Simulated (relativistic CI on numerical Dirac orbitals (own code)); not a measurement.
Calculated at this level of theory: Dirac-Coulomb-Breit CI, orbitals from a KLI potential per configuration, a model potential for QED, unscaled Slater integrals (own radial code, finite nucleus).

Configurations in the expansion (outside the closed core [Ar] 3d10): 4s²4p², 4s²4p4d, 4s4p³, 4s²4d², 4p⁴, 4s²4p4f, 4s4p²4d, 4s²4f², 4s4p²4f, 4p²4d², 4s²4d4f, 4s4p4d², 4p³4d, 4p²4f², 4s4p4d4f, 4p³4f, 4s4p4f², 4s²4d5s, 4p²4d4f, 4s²4p5s, 4s²4f5s, 4s²4p5p, 4s4p4d5s, 4p³5s, 4s²4p5d, 4s4p²5s, 4s4p4f5s, 4s²4p5f, 4p²4d5s, 4s²4p5g, 4s4p²5p, 4s²5s², 4p²4f5s, 4s4p²5d, 4s²4p6s, 4s4p²5f. Levels of other configurations are missing.

At this charge energies of transitions that change n are usually good to better than 1 %, and those within a shell (Δn = 0) to a few per cent.

Outline of the computed level scheme of Fm LXIX. Lowest level of each configuration: 4s²4p² ³P0 at 0.00 eV; 4s4p³ ³P°2 at 660.43 eV; 4s²4p4d ³F°2 at 736.03 eV; 4s4p²4d ³D1 at 910.91 eV; 4s²4p4f ³G3 at 1113.57 eV; 4s4p²4f ³F°2 at 1289.95 eV; 4p⁴ ³P2 at 1349.26 eV.

Some strong electric-dipole decays among the lowest 45 levels: 4s²4p4d ³D°1 → 4s²4p² ³P0 (1.9e+13 s⁻¹); 4s²4p4d ³P°0 → 4s²4p² ³P1 (1.4e+13 s⁻¹); 4s²4p4d ³P°1 → 4s²4p² ³P1 (1.3e+13 s⁻¹); 4s²4p4d ³F°3 → 4s²4p² ¹D2 (1.1e+13 s⁻¹); 4s²4p4d ³D°2 → 4s²4p² ¹D2 (1.0e+13 s⁻¹); 4s4p³ ¹D°2 → 4s²4p² ¹D2 (9.3e+12 s⁻¹); 4s4p³ ³S°1 → 4s²4p² ¹D2 (8.4e+12 s⁻¹); 4p⁴ ¹S0 → 4s4p³ ¹P°1 (7.1e+12 s⁻¹).

LS names give the leading component of a level, which can be under half, so a name can repeat, a term be missing and a line seem to break the LS rules.

Cost: the run behind this needed 2.3 s on one thread (processor not recorded).
